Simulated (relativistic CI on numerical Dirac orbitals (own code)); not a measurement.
## Line list: Electric-dipole lines, Rf LXXXVIII

Computed by Dirac-Coulomb-Breit CI, KLI orbitals optimised for each configuration, a model potential for QED, unscaled Slater integrals (own radial code, finite nucleus).

CI space (outside the closed core [Ne]): 3s²3p⁵, 3s²3p⁴3d, 3s3p⁶, 3s3p⁵3d, 3s3p⁴3d², 3p⁶3d, 3s²3p⁴4s, 3s²3p³3d4p, 3s²3p⁴4p, 3s3p⁴3d4s, 3p⁶4s, 3s²3p⁴4d, 3s²3p³3d4s, 3s²3p²3d²4s, 3s3p³3d²4s, 3s²3p²3d4s², 3s²3p²3d4s4p, 3s²3p²3d4s4d. Double excitations out of closed p, d and f shells are left out; levels of such configurations are missing from the list, as are those of other unlisted configurations, and high levels can miss mixing partners.

```csv
λ vac (nm),Lower,Upper,A (s⁻¹),E lower (Ry),E upper (Ry)
0.24484,3s²3p⁵ ²P°3/2 [1],3s²3p⁴4s ²P3/2 [154],2.96e+14,0.000,372.183
0.51377,3s3p⁵3d ²F°5/2 [33],3s3p⁴3d² ²D3/2 [160],1.36e+14,200.248,377.617
0.51720,3s²3p⁵ ²P°3/2 [1],3s²3p⁴3d ²P1/2 [21],1.72e+14,0.000,176.191
0.52104,3s3p⁵3d ²F°5/2 [33],3s3p⁴3d² ²F5/2 [157],9.02e+13,200.248,375.141
0.52107,3s3p⁵3d ²F°7/2 [25],3s3p⁴3d² ²F7/2 [151],8.25e+13,196.345,371.229
0.52203,3s²3p⁵ ²P°3/2 [1],3s²3p⁴3d ²D3/2 [20],7.10e+13,0.000,174.563
0.52220,3s²3p⁴3d ²F7/2 [7],3s3p⁵3d ²D°5/2 [54],2.94e+13,54.777,229.283
0.52350,3s²3p⁵ ²P°3/2 [1],3s²3p⁴3d ²D5/2 [19],6.81e+13,0.000,174.071
0.52396,3s3p⁵3d ⁴F°9/2 [41],3s3p⁴3d² ⁴F9/2 [184],6.22e+13,222.573,396.494
0.52554,3s²3p⁴3d ²D3/2 [2],3s3p⁵3d ²P°1/2 [32],6.51e+13,26.762,200.158
0.52558,3s²3p⁴3d ²F7/2 [7],3s3p⁵3d ²F°7/2 [53],2.33e+13,54.777,228.160
0.52608,3s²3p⁴3d ⁴F9/2 [8],3s3p⁵3d ²F°7/2 [53],7.50e+13,54.941,228.160
0.52630,3s²3p⁴3d ⁴D5/2 [3],3s3p⁵3d ²D°3/2 [34],6.47e+13,27.554,200.700
0.52800,3s²3p⁴3d ²F7/2 [5],3s3p⁵3d ²F°5/2 [33],9.02e+13,27.660,200.248
0.53204,3s²3p⁴3d ²D5/2 [12],3s3p⁵3d ²P°3/2 [58],8.64e+13,59.759,231.037
0.53327,3s²3p⁴3d ²D5/2 [10],3s3p⁵3d ²D°5/2 [54],7.61e+13,58.400,229.283
0.53352,3s²3p⁴3d ²G7/2 [18],3s3p⁵3d ²F°5/2 [130],8.15e+13,170.123,340.927
0.53373,3s²3p⁴3d ²G9/2 [28],3s3p⁵3d ²F°7/2 [141],7.72e+13,198.092,368.826
0.53425,3s²3p⁴3d ²D5/2 [19],3s3p⁵3d ²P°3/2 [133],8.82e+13,174.071,344.640
0.53447,3s²3p⁴3d ²D3/2 [6],3s3p⁵3d ²D°3/2 [34],5.66e+13,30.200,200.700
0.53579,3s²3p⁴3d ²F7/2 [7],3s3p⁵3d ⁴D°7/2 [45],2.45e+13,54.777,224.857
0.53589,3s²3p⁴3d ²D3/2 [6],3s3p⁵3d ²F°5/2 [33],3.23e+13,30.200,200.248
0.53593,3s²3p⁴3d ⁴D7/2 [26],3s3p⁵3d ⁴P°5/2 [138],6.93e+13,196.744,366.780
0.53717,3s²3p⁴3d ²F7/2 [7],3s3p⁵3d ²D°5/2 [43],4.87e+13,54.777,224.419
0.53988,3s²3p⁴3d ⁴D5/2 [3],3s3p⁵3d ⁴D°5/2 [24],4.08e+13,27.554,196.344
0.54022,3s²3p⁴3d ²F7/2 [5],3s3p⁵3d ²F°7/2 [25],4.91e+13,27.660,196.345
0.54113,3s²3p⁴3d ²D5/2 [12],3s3p⁵3d ²F°7/2 [53],2.70e+13,59.759,228.160
0.54361,3s²3p⁴3d ⁴F9/2 [8],3s3p⁵3d ⁴F°9/2 [41],4.62e+13,54.941,222.573
1.5249,3s²3p⁵ ²P°3/2 [1],3s²3p⁴3d ²D5/2 [12],4.71e+12,0.000,59.759
1.5380,3s²3p⁵ ²P°3/2 [1],3s²3p⁴3d ²P3/2 [11],3.52e+12,0.000,59.252
```

Terms are leading LS components. Brackets give the number of a level in order of energy, since labels repeat. The list gives strong lines, with weight on those to low levels, without lines whose two gauges differ by over a factor of 2.5, among the lowest 200 of 2246 levels, so that lines to higher ones, which can be the strongest, are missing. Levels whose partners in the same complex of configurations lie outside the list can be far off, and so can their lines. Rates are taken at the computed energies, electric ones in the length gauge.

At this charge energies of transitions that change n are usually good to better than 1 %, and those within a shell (Δn = 0) to a few per cent.

LS names give the leading component of a level, which can be under half, so a name can repeat, a term be missing and a line seem to break the LS rules.

The run behind this needed 2.1 s (wall time) on one thread of Arm Neoverse N1. The host was shared with other jobs.
